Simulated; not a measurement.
The gradient vanishes at this geometry of H4O2Si2.

```xyz
8

Si     1.3389     1.1504     0.5100
O      0.2340     0.0024     0.0330
Si    -1.3916    -0.1594    -0.2388
O      2.7453     0.2900     0.4643
H     -1.5997    -0.5518    -1.6455
H     -1.9184    -1.2088     0.6540
H     -2.0908     1.1149     0.0284
H      2.6823    -0.6377     0.1947
```
Charge 0, spin multiplicity 1.

**Question.** Minimum or saddle, according to frozen-core MP2/def2-TZVP, restricted as run?

**Answer.** Minimum. Harmonic wavenumbers (cm⁻¹): 59, 95, 104, 289, 506, 595, 744, 744, 805, 894, 988, 991, 999, 1060, 2296, 2309, 2310, 3796. Another start of this set ends 129.8 kJ/mol lower at this level (O1[SiH2]O[SiH2]1; D2h).
